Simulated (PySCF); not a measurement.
C₂H₅AsSi.
Numbering: `[CH:1]#[C:2][SiH2:3][AsH2:4]` (hydrogens: H5 on C1; H6, H7 on Si3; H8, H9 on As4)

A GFN2-xTB structure was refined with PBE0-D3(BJ)/def2-SVP geometry optimisation, gas phase (PySCF). Its GFN2-xTB values:

| coordinate | GFN2-xTB |
| --- | --- |
| C1≡C2 | 1.175 Å |
| C1–H5 | 1.075 Å |
| C2–Si3 | 1.844 Å |
| Si3–As4 | 2.377 Å |
| Si3–H6 | 1.474 Å |
| As4–H8 | 1.495 Å |
| C1–C2–Si3 | 179.0° |
| C2–C1–H5 | 177.7° |
| C2–Si3–As4 | 109.2° |
| C2–Si3–H6 | 106.8° |
| As4–Si3–H6 | 109.4° |
| As4–Si3–H7 | 114.9° |
| H6–Si3–H7 | 108.7° |
| H8–As4–H9 | 90.3° |

Q: How do these coordinates change at the PBE0-D3(BJ)/def2-SVP level?

A: 
```csv
coordinate,PBE0-D3(BJ)/def2-SVP (Å or °),change
C1≡C2,1.217,+0.042
As4–H8,1.527,+0.032
Si3–H6,1.493,+0.019
C2–Si3,1.833,-0.011
Si3–As4,2.371,-0.006
C1–H5,1.076,+0.001
C2–Si3–H6,109.3,+2.5
H8–As4–H9,92.3,+2.0
As4–Si3–H7,113.2,-1.7
C2–Si3–As4,107.5,-1.7
C2–C1–H5,179.3,+1.6
C1–C2–Si3,177.8,-1.2
As4–Si3–H6,108.6,-0.8
H6–Si3–H7,109.2,+0.5
```

The energy falls by 3.4 kcal/mol over 7 energy and gradient evaluations, the largest force component goes from 0.0832 to 3.8e-04 Eh/bohr, and the atoms move by 0.048 Å rms after alignment. The bond that changes most is C1≡C2 (terminal alkyne carbon to alkyne carbon), which lengthens by 0.042 Å. Bonds longer at the end by more than 0.005 Å: 5 of 8; shorter: 2. Rotational constants go from 8577, 1510, 1318 to 8126, 1544, 1333 MHz.

The run used 103 basis functions and 44 SCF cycles in all.

Stationary, but not proved a minimum. One conformer, not necessarily the lowest.

The values belong to the conformer `[CH:1]#[C:2][SiH2:3][AsH2:4]`: H–As4–Si3–C2 -167°, H–As4–Si3–C2 -74°.

Timing: the PBE0-D3(BJ)/def2-SVP geometry optimisation behind this (9 atoms in its input) took 14 s (wall time) on one thread of AMD EPYC 9R45, with a peak memory of 0.42 GiB. The host was shared with other jobs, which can slow a run.
